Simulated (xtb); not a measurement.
xtb input (GFN2-xTB):

```bash
xtb mol.xyz --gfn 2 --ohess tight --chrg 0 --uhf 1
```
mol.xyz:
```
14

C     -1.21013176    -0.77140903    -0.18179651
C     -0.11732282     0.05694353     0.37552836
C     -0.01410025     1.41436659    -0.25247586
C      1.25689783    -0.72213896     0.21193102
O      2.28419685     0.03546261     0.90743215
H     -2.14346563    -0.30707022    -0.10616306
H     -1.28555361    -1.79189217     0.25212182
H     -1.04336048    -0.93300322    -1.25333034
H     -0.25796830     0.16330912     1.44103891
H      0.19926322     1.35909443    -1.34712751
H      0.72824447     2.07175819     0.21703519
H     -1.01670271     1.89643307    -0.13311588
H      1.20519006    -1.65049135     0.72176108
H      1.49795545    -0.82177246    -0.85130714
```

End of the output:

```
       3    201.78    -0.63112 ( 99.62%)    -0.64305 (  0.38%)    -0.63117
       4    242.08    -0.53296 ( 99.82%)    -0.58914 (  0.18%)    -0.53306
   ------------------------------------------------------------------------

   temp. (K)  partition function   enthalpy   heat capacity  entropy
                                   cal/mol     cal/K/mol   cal/K/mol   J/K/mol
 298.15  VIB   19.7                 2498.459     17.599     14.280
         ROT  0.972E+05              888.752      2.981     25.803
         INT  0.191E+07             3387.211     20.580     40.083
         TR   0.605E+27             1481.254      4.968     38.767
         TOT                        4868.4649    25.5480    78.8495   329.9063

       T/K    H(0)-H(T)+PV         H(T)/Eh          T*S/Eh         G(T)/Eh
   ------------------------------------------------------------------------
    298.15    0.775839E-02    0.126341E+00    0.374639E-01    0.888766E-01
   ------------------------------------------------------------------------

         :::::::::::::::::::::::::::::::::::::::::::::::::::::
         ::                  THERMODYNAMIC                  ::
         :::::::::::::::::::::::::::::::::::::::::::::::::::::
         :: total free energy         -17.037097388498 Eh   ::
         ::.................................................::
         :: total energy              -17.125974035469 Eh   ::
         :: zero point energy           0.118582199091 Eh   ::
         :: G(RRHO) w/o ZPVE           -0.029705552120 Eh   ::
         :: G(RRHO) contrib.            0.088876646972 Eh   ::
Note: The following floating-point exceptions are signalling: IEEE_UNDERFLOW_FLAG IEEE_DENORMAL
normal termination of xtb
         :::::::::::::::::::::::::::::::::::::::::::::::::::::

optimized geometry written to: xtbopt.xyz

           -------------------------------------------------
          | TOTAL ENERGY              -17.125974035469 Eh   |
          | TOTAL ENTHALPY            -16.999633443784 Eh   |
          | TOTAL FREE ENERGY         -17.037097388498 Eh   |
          | GRADIENT NORM               0.000274690430 Eh/α |
          | HOMO-LUMO GAP              11.631591180642 eV   |
           -------------------------------------------------

------------------------------------------------------------------------
------------------------------------------------------------------------
 total:
 SCF:
 ANC optimizer:
 analytical hessian:
```
